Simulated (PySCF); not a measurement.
## Ts¹¹¹⁺ (tennessine, charge +111): Hartree-Fock from Schrödinger to Dirac-Coulomb-Breit

Occupied: 1s1/2, 2s1/2, 2p1/2. Hartree-Fock calculated with PySCF 2.14 in an uncontracted even-tempered set (15 s from 46 bohr⁻², ratio 2.7; 14 p from 55 bohr⁻², ratio 2.7), Gaussian nucleus throughout. NR is non-relativistic, sf-X2C the spin-free one-electron X2C Hamiltonian, X2C adds the bare one-electron spin-orbit term, X2C-SNSO screens it by Boettger's factors, DC is four-component Dirac-Coulomb, and the Gaunt and Breit terms are added at first order (total energies over the DC spinors, levels after relaxing the spinors in that mean field). QED terms are absent. Levels marked empty are virtual spinors of this ion.

```csv
Hamiltonian,E (hartree),E − E(DC) (hartree),CPU seconds
X2C,-26681.8220,15.0302,0.23
X2C-SNSO,-26655.8483,41.0040,0.23
DC,-26696.8523,0.0000,10
DC+Gaunt,-26640.8067,56.0456,17
DC+Breit,-26643.1869,53.6654,47
```

```csv
level (eV),X2C,X2C-SNSO,DC,DC+Gaunt,DC+Breit
1s1/2,-233752.0,-233772.6,-234242.4,-233166.3,-233197.5
2s1/2,-60383.9,-60389.7,-60483.4,-60345.2,-60357.9
2p1/2,-60277.3,-59927.7,-60095.8,-59818.4,-59837.2
2p3/2 (empty),-44619.4,-44667.3,-44689.3,-44601.6,-44622.4
3s1/2 (empty),-24413.1,-24414.4,-24438.6,-24401.9,-24407.2
```

Weight of the small component: 1s1/2 0.231, 2s1/2 0.0597, 2p1/2 0.0604, 2p3/2 0.0448, 3s1/2 0.0240.

The whole ladder took 77 s of wall time on 1 thread of Neoverse-V1 (shared host), launched as `OMP_NUM_THREADS=1 python relrun3.py TASK.json OUT` (a driver that calls PySCF for each Hamiltonian).
